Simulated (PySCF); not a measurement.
## SMILES C#C[C@H]1C=C(F)[C@H]1Br, C₆H₄BrF

Geometry (Å), atoms numbered from 1 in this order:
```xyz
12

C     2.478    0.692   -0.542
C     1.408    0.573   -0.019
C     0.111    0.405    0.588
C    -1.069    0.894   -0.238
C    -1.578   -0.326   -0.350
F    -2.667   -0.829   -0.921
C    -0.535   -1.018    0.464
Br    0.519   -2.378   -0.456
H     3.419    0.803   -0.991
H     0.127    0.778    1.616
H    -1.347    1.872   -0.577
H    -0.867   -1.467    1.400
```

Method: PySCF, TDDFT CAM-B3LYP/aug-cc-pVDZ circular dichroism and optical rotation, one conformer, gas phase. Geometry: GFN2-xTB.

The calculation is non-relativistic, which matters for the atoms heavier than Zn.

Question: What are the CIP labels of the stereocentres?

Answer: C3 R, C7 S.

Question: List the lowest 8 singlet excitations with oscillator and rotatory strengths.

Answer: Rotatory strengths R in 10⁻⁴⁰ esu² cm², velocity form and length form (origin at the centre of mass); f in length form.
```tsv
state	E (eV)	λ (nm)	f	R (velocity)	R (length)	main
1	5.81	214	0.002	+7.2	+6.9	HOMO−1→LUMO 0.68, HOMO−4→LUMO 0.14
2	5.85	212	0.010	-14.7	-15.2	HOMO−2→LUMO 0.52, HOMO→LUMO 0.21
3	6.28	197	0.037	-32.6	-32.9	HOMO→LUMO 0.54, HOMO−2→LUMO 0.20
4	6.40	194	0.016	-0.4	-0.5	HOMO−1→LUMO+5 0.18, HOMO−1→LUMO+7 0.14
5	6.62	187	0.002	+4.8	+5.0	HOMO−1→LUMO+6 0.09
6	6.70	185	0.067	+3.9	+4.1	HOMO→LUMO+1 0.22, HOMO→LUMO+6 0.09
7	6.81	182	0.008	-32.6	-32.8	HOMO→LUMO+1 0.44, HOMO−3→LUMO 0.13
8	6.93	179	0.005	-17.0	-16.9	HOMO−4→LUMO 0.38, HOMO−1→LUMO 0.19
```

Among the states computed, the strongest CD band (largest |R|) is state 7. The largest dissymmetry factor in size, g = 4R/(D+G), with D and G the electric and magnetic dipole strengths, is -0.042 for state 7 (velocity form, f = 0.008), among bands with |R| over 0.5. The mirror image has the same energies and oscillator strengths and all R with the opposite sign.

The PySCF run behind this (12 atoms in its input) needed 2.2 min (wall time) on one thread of Arm Neoverse V1, with a peak memory of 1.2 GiB. The host was shared, so the time is rough.
